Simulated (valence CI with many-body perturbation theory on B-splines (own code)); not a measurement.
# Ac⁸³⁺: E2, M1, M2 decay

Calculated by configuration interaction combined with many-body perturbation theory (CI+MBPT): four valence electrons over a frozen Dirac-Fock core [He], a basis of 11 s, 11 p, 9 d, 7 f, 5 g, 2 h, 1 i functions for each j, with the one-electron correlation potential Σ1 (screened to all orders), the two-electron term Σ2, the three-electron term Σ3, Breit, model QED; selected single and double excitations, second order for the rest (own B-spline code, finite nucleus).

The last digits are not significant, and no measured levels were compared; by estimate large intervals hold to a few tenths of a per cent, small ones and those within an open d or f shell to about a per cent. Among the levels kept, up to 290 cm⁻¹ of a level comes from second order outside the variational space, and about a tenth of that is noise between levels of different J, which matters for small intervals.

Lines 1 to 50 of 61 in falling wavelength, among levels below 1574.3 Ry, chosen from the decays that carry over 1 % of a level's rate. Wavelengths and rates use the calculated energies. Electric multipoles are in the length gauge, E1 and E2 with the static RPA response of the core. Weak lines are less certain than strong ones. Lines between different terms over intervals too small for the method are left out, as are lines whose strength nearly cancels. The highest levels of a list are the least certain.

Levels are named by their leading jj configuration (3d3/2^4 stands for four electrons in 3d with j = 3/2), which in mixed levels can hold well under half, so a name can repeat and another be missing. Letters in brackets count levels of one name in rising energy.

| λ vac (Å) | Upper | Lower | Type | A (s⁻¹) | Branch % |
| --- | --- | --- | --- | --- | --- |
| 3.695 | (2s 2p1/2 2p3/2^2) J=2 [a] | (2s 2p1/2^2 2p3/2) J=2 | M1 | 2.56e+11 | 1.3 |
| 3.658 | (2s^2 2p1/2 2p3/2) J=1 | (2s^2 2p1/2^2) J=0 | M1 | 2.27e+11 | 100.0 |
| 3.640 | (2s^2 2p1/2 2p3/2) J=2 | (2s^2 2p1/2^2) J=0 | E2 | 2.73e+09 | 100.0 |
| 3.612 | (2s^2 2p3/2^2) J=2 | (2s^2 2p1/2 2p3/2) J=2 | M1 | 1.75e+11 | 21.4 |
| 3.594 | (2s^2 2p3/2^2) J=2 | (2s^2 2p1/2 2p3/2) J=1 | M1 | 1.74e+11 | 21.3 |
| 3.592 | (2s^2 2p3/2 3d5/2) J=4 | (2s^2 2p1/2 3d5/2) J=3 | M1 | 1.51e+11 | 3.1 |
| 3.510 | (2s^2 2p3/2^2) J=0 | (2s^2 2p1/2 2p3/2) J=1 | M1 | 3.68e+11 | 42.4 |
| 0.9615 | (2s 2p1/2^2 3p1/2) J=0 | (2s 2p1/2^2 2p3/2) J=1 | M1 | 4.16e+11 | 3.1 |
| 0.9548 | (2s^2 2p3/2 3p1/2) J=2 | (2s^2 2p3/2^2) J=0 | E2 | 1.70e+12 | 9.0 |
| 0.9533 | (2s^2 2p1/2 3p1/2) J=1 | (2s^2 2p1/2 2p3/2) J=2 | E2 | 4.41e+12 | 43.7 |
| 0.9533 | (2s^2 2p1/2 3p1/2) J=1 | (2s^2 2p1/2 2p3/2) J=2 | M1 | 3.53e+11 | 3.5 |
| 0.9531 | (2s 2p1/2^2 3p1/2) J=0 | (2s 2p1/2^2 2p3/2) J=2 | E2 | 8.79e+12 | 66.1 |
| 0.9520 | (2s^2 2p1/2 3p1/2) J=1 | (2s^2 2p1/2 2p3/2) J=1 | E2 | 4.42e+12 | 43.7 |
| 0.9488 | (2s^2 2p3/2 3p1/2) J=1 | (2s^2 2p3/2^2) J=2 | E2 | 4.45e+12 | 21.6 |
| 0.9488 | (2s^2 2p3/2 3p1/2) J=1 | (2s^2 2p3/2^2) J=2 | M1 | 3.51e+11 | 1.7 |
| 0.9488 | (2s^2 2p3/2 3p1/2) J=2 | (2s^2 2p3/2^2) J=2 | E2 | 6.18e+12 | 32.7 |
| 0.9488 | (2s^2 2p3/2 3p1/2) J=2 | (2s^2 2p3/2^2) J=2 | M1 | 2.11e+11 | 1.1 |
| 0.9483 | (2s^2 2p1/2 3p1/2) J=0 | (2s^2 2p1/2 2p3/2) J=2 | E2 | 8.77e+12 | 51.1 |
| 0.9471 | (2s^2 2p1/2 3p1/2) J=0 | (2s^2 2p1/2 2p3/2) J=1 | M1 | 4.10e+11 | 2.4 |
| 0.8937 | (2s 2p1/2 2p3/2 3p3/2) J=4 | (2s 2p1/2 2p3/2^2) J=2 [b] | E2 | 3.24e+11 | 2.2 |
| 0.8914 | (2s^2 2p3/2 3d5/2) J=4 | (2s 2p1/2 2p3/2^2) J=2 [b] | E2 | 5.09e+10 | 1.1 |
| 0.8856 | (2s 2p1/2 2p3/2 3p3/2) J=4 | (2s 2p1/2 2p3/2^2) J=3 | E2 | 2.53e+12 | 16.9 |
| 0.8850 | (2s 2p1/2 2p3/2 3p3/2) J=0 [b] | (2s 2p1/2 2p3/2^2) J=2 [b] | E2 | 5.16e+12 | 4.4 |
| 0.8850 | (2s^2 2p3/2 3p3/2) J=2 | (2s^2 2p3/2^2) J=0 | E2 | 1.83e+12 | 6.0 |
| 0.8850 | (2s 2p1/2 2p3/2 3p3/2) J=3 [a] | (2s 2p1/2 2p3/2^2) J=2 [a] | E2 | 2.92e+12 | 3.8 |
| 0.8841 | (2s 2p1/2 2p3/2 3p3/2) J=1 [d] | (2s 2p1/2 2p3/2^2) J=2 [b] | E2 | 2.89e+12 | 1.4 |
| 0.8837 | (2s 2p1/2 2p3/2 3p3/2) J=1 [d] | (2s 2p1/2 2p3/2^2) J=1 [a] | E2 | 2.63e+12 | 1.3 |
| 0.8834 | (2s^2 2p3/2 3d5/2) J=4 | (2s 2p1/2 2p3/2^2) J=3 | E2 | 4.24e+11 | 8.8 |
| 0.8832 | (2s^2 2p1/2 3p3/2) J=2 | (2s^2 2p1/2 2p3/2) J=2 | E2 | 3.16e+12 | 15.5 |
| 0.8832 | (2s^2 2p1/2 3p3/2) J=1 | (2s^2 2p1/2 2p3/2) J=2 | E2 | 2.28e+12 | 14.2 |
| 0.8827 | (2s 2p1/2 2p3/2 3p3/2) J=4 | (2s 2p1/2 2p3/2^2) J=2 [a] | E2 | 1.63e+11 | 1.1 |
| 0.8823 | (2s^2 2p3/2 3p3/2) J=3 | (2s^2 2p3/2^2) J=2 | E2 | 3.62e+12 | 12.3 |
| 0.8822 | (2s^2 2p3/2 3p3/2) J=1 | (2s^2 2p3/2^2) J=2 | E2 | 3.63e+12 | 11.6 |
| 0.8822 | (2s^2 2p1/2 3p3/2) J=2 | (2s^2 2p1/2 2p3/2) J=1 | E2 | 1.37e+12 | 6.7 |
| 0.8821 | (2s^2 2p1/2 3p3/2) J=1 | (2s^2 2p1/2 2p3/2) J=1 | E2 | 2.29e+12 | 14.3 |
| 0.8776 | (2s^2 2p3/2 3p3/2) J=0 | (2s^2 2p3/2^2) J=2 | E2 | 9.23e+12 | 24.1 |
| 0.8743 | (2s 2p1/2 2p3/2 3p3/2) J=0 [b] | (2s 2p1/2 2p3/2^2) J=2 [a] | E2 | 1.26e+12 | 1.1 |
| 0.8608 | (2s^2 2p3/2 3d5/2) J=4 | (2s^2 2p3/2^2) J=2 | M2 | 3.14e+11 | 6.5 |
| 0.7140 | (2s 2p1/2 2p3/2 3p3/2) J=3 [a] | (2s 2p1/2^2 2p3/2) J=2 | E2 | 1.31e+12 | 1.7 |
| 0.7125 | (2s 2p1/2 2p3/2 3p3/2) J=4 | (2s 2p1/2^2 2p3/2) J=2 | E2 | 3.23e+12 | 21.6 |
| 0.7111 | (2s^2 2p3/2 3d5/2) J=4 | (2s 2p1/2^2 2p3/2) J=2 | E2 | 1.82e+12 | 37.9 |
| 0.7110 | (2s 2p1/2 2p3/2 3p3/2) J=1 [d] | (2s 2p1/2^2 2p3/2) J=1 | E2 | 3.10e+12 | 1.5 |
| 0.7108 | (2s^2 2p1/2 3p3/2) J=2 | (2s^2 2p1/2^2) J=0 | E2 | 4.63e+12 | 22.7 |
| 0.7107 | (2s^2 2p1/2 3p3/2) J=1 | (2s^2 2p1/2^2) J=0 | M1 | 2.54e+11 | 1.6 |
| 0.7091 | (2s^2 2p3/2 3p3/2) J=3 | (2s^2 2p1/2 2p3/2) J=2 | E2 | 2.36e+12 | 8.0 |
| 0.7090 | (2s^2 2p3/2 3p3/2) J=1 | (2s^2 2p1/2 2p3/2) J=2 | E2 | 5.09e+12 | 16.3 |
| 0.7084 | (2s^2 2p3/2 3p3/2) J=3 | (2s^2 2p1/2 2p3/2) J=1 | E2 | 3.50e+12 | 11.9 |
| 0.7084 | (2s^2 2p3/2 3p3/2) J=1 | (2s^2 2p1/2 2p3/2) J=1 | E2 | 5.83e+11 | 1.9 |
| 0.7075 | (2s^2 2p3/2 3p3/2) J=2 | (2s^2 2p1/2 2p3/2) J=2 | E2 | 4.05e+12 | 13.2 |
| 0.7068 | (2s^2 2p3/2 3p3/2) J=2 | (2s^2 2p1/2 2p3/2) J=1 | E2 | 1.75e+12 | 5.7 |

Run time: the calculation behind this took 3.2 min of wall time on one thread of Arm Neoverse V2. The host was shared, so the time is rough.
